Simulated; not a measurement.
Species: Ra2+. Configuration: [Xe] 4f14 5d9 6s2 6p6 5f1 (not the ground configuration).

All-electron calculation, scalar-relativistic Kohn-Sham, SCAN, spin-polarised, spherical densities, finite nucleus; open shells are filled with parallel spins first (spin-orbit coupling, left out, can overturn this in heavy ions); meta-GGA in the generalised Kohn-Sham scheme; Fermi nuclear charge, rms radius 5.7211 fm. Program: a radial shooting solver on a logarithmic mesh with Libxc functionals.

Energy parts (eV):
part                       energy
total                  -679289.66
kinetic                 784546.67
electron-nucleus      -1706172.07
Hartree                 254229.10
exchange-correlation    -11893.36

Orbitals (lengths in bohr, moments of r in powers of bohr; r(90%) holds 90 % of the orbital's charge):
| orbital | occ. | eigenvalue (eV) | <r> | r(90%) | <r^4> | <r^2> |
|---|---|---|---|---|---|---|
| 1s up | 1 | -104257.5 | 0.01456 | 0.0268 | 2.476e-07 | 0.0002963 |
| 1s down | 1 | -104257.5 | 0.01456 | 0.0268 | 2.476e-07 | 0.0002963 |
| 2s up | 1 | -19211.65 | 0.06118 | 0.0954 | 0.00003459 | 0.004449 |
| 2s down | 1 | -19211.53 | 0.06118 | 0.0954 | 0.00003459 | 0.004449 |
| 2p up | 3 | -16193.50 | 0.05639 | 0.0922 | 0.00003026 | 0.003896 |
| 2p down | 3 | -16193.37 | 0.05639 | 0.0922 | 0.00003026 | 0.003896 |
| 3s up | 1 | -4795.484 | 0.1577 | 0.232 | 0.001224 | 0.02849 |
| 3s down | 1 | -4795.375 | 0.1577 | 0.232 | 0.001224 | 0.02849 |
| 3p up | 3 | -3943.553 | 0.1610 | 0.241 | 0.001420 | 0.03010 |
| 3p down | 3 | -3943.424 | 0.1610 | 0.241 | 0.001420 | 0.03010 |
| 3d up | 5 | -3149.925 | 0.1464 | 0.227 | 0.001096 | 0.02505 |
| 3d down | 5 | -3149.753 | 0.1464 | 0.227 | 0.001096 | 0.02505 |
| 4s up | 1 | -1198.968 | 0.3437 | 0.491 | 0.02541 | 0.1332 |
| 4s down | 1 | -1198.697 | 0.3437 | 0.491 | 0.02541 | 0.1332 |
| 4p up | 3 | -919.0072 | 0.3682 | 0.532 | 0.03467 | 0.1539 |
| 4p down | 3 | -918.7659 | 0.3682 | 0.532 | 0.03465 | 0.1539 |
| 4d up | 5 | -618.2845 | 0.3840 | 0.569 | 0.04473 | 0.1698 |
| 4d down | 5 | -618.0112 | 0.3840 | 0.569 | 0.04466 | 0.1697 |
| 4f up | 7 | -294.4846 | 0.3876 | 0.605 | 0.05750 | 0.1771 |
| 4f down | 7 | -294.1678 | 0.3874 | 0.605 | 0.05724 | 0.1768 |
| 5s up | 1 | -264.7357 | 0.7314 | 1.03 | 0.5026 | 0.5976 |
| 5s down | 1 | -263.1012 | 0.7306 | 1.03 | 0.5017 | 0.5964 |
| 5p up | 3 | -180.9983 | 0.8222 | 1.17 | 0.8270 | 0.7585 |
| 5p down | 3 | -179.2387 | 0.8223 | 1.17 | 0.8313 | 0.7592 |
| 5d up | 5 | -88.0008 | 0.9846 | 1.44 | 1.872 | 1.103 |
| 5d down | 4 | -86.4105 | 0.9872 | 1.45 | 1.907 | 1.110 |
| 5f up | 1 | -10.0043 | 1.963 | 3.31 | 56.40 | 4.891 |
| 6s up | 1 | -50.3363 | 1.648 | 2.35 | 13.22 | 3.033 |
| 6s down | 1 | -50.0176 | 1.654 | 2.36 | 13.53 | 3.060 |
| 6p up | 3 | -30.7695 | 2.011 | 2.89 | 30.31 | 4.535 |
| 6p down | 3 | -30.2987 | 2.014 | 2.90 | 30.55 | 4.551 |

The highest occupied level is 5f up at -10.004 eV. Summed over all electrons, <r^2> = 59.83 bohr^2, which gives a Langevin (diamagnetic) susceptibility term of -47.4 x 10^-6 cm^3/mol.

Empty levels of this run are not shown, since the potential may be unsettled where no density lies.

Time and hardware: the calculation behind this took 0.45 s of wall time on one thread (processor not recorded).
